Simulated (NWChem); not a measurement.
```
                     SMILES  formula  geometry optimised at
-  ------------------------  -------  ---------------------
A           [I][Al]([I])[I]     AlI3          PBE0/def2-SVP
B           F[Si](Cl)(Cl)Cl   SiCl3F    PBE-D3(BJ)/def2-SVP
C                  FC[SiH3]   CH5FSi    PBE-D3(BJ)/def2-SVP
D  [O]=[Mo](=[O])([OH])[Cl]  MoHO3Cl          PBE0/def2-SVP
```

Question: Rank by dipole moment, lowest first, as NWChem gives it at M06-2X/def2-SVP; def2 core potentials past Kr. Flexible species stand in one conformer each, which need not be the lowest.

Answer: A (0.00 D), B (0.59 D), C (1.69 D), D (2.92 D)
